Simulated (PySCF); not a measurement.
C₂Cl₂O₂Pt (SMILES [O+]#[C-]->[Pt]([Cl])([Cl])<-[C-]#[O+]), singlet, at a GFN2-xTB geometry (such geometries of metal compounds can be far from the true shape) (core potentials on Pt), with bond 3-1 (Cl–Pt, trans isomer) at 1.5 times its length. The values below are those of the closed-shell (restricted) solution. The stability test found it unstable towards spin-unrestricted solutions, but the unrestricted run that followed ended at practically the same energy with almost no spin polarisation, so a lower open-shell singlet may have been missed.

PySCF was given this input:
```python
from pyscf import gto, scf, dft

mol = gto.Mole()
mol.atom = '''
    Pt    0.00000000    0.00000000   -0.00000000
    Cl    2.12263974   -0.92553606    0.00158690
    Cl   -3.18395961    1.38830409   -0.00238035
    O     1.14019065    2.79347552    0.02902722
    C     0.72643614    1.74604345    0.01820497
    O    -1.14019065   -2.79347552   -0.02902722
    C    -0.72643614   -1.74604345   -0.01820497
'''
mol.basis = 'def2-svp'
mol.ecp = {'Pt': 'def2-svp'}
mol.verbose = 4
mol.build()

mf = dft.RKS(mol)
mf.xc = 'pbe'
mf.kernel()
mo_i, mo_e, stable_i, stable_e = mf.stability(internal=True, external=True, return_status=True, nroots=6, tol=1e-6)
print('internally stable:', stable_i, ' externally stable:', stable_e)
if not stable_e:
    umf = mf.to_uhf() if not hasattr(mf, 'xc') else mf.to_uks()
    umf.scf_summary = {}
    umf.kernel(umf.make_rdm1(mo_e, umf.mo_occ))
mf.analyze()
```

**Question.** Predict the HOMO energy from PBE/def2-SVP (PySCF).

**Answer.** -5.93 eV

**Question.** Give the nuclear repulsion energy at the level PBE/def2-SVP.

**Answer.** 452.5642 Eh

**Question.** Estimate the total energy that PBE/def2-SVP returns for this input.

**Answer.** -1265.4098 Eh

**Question.** Give the number of basis functions at the level PBE/def2-SVP.

**Answer.** 124

**Question.** Estimate the HOMO-LUMO gap that PBE/def2-SVP returns for this input.

**Answer.** 0.43 eV
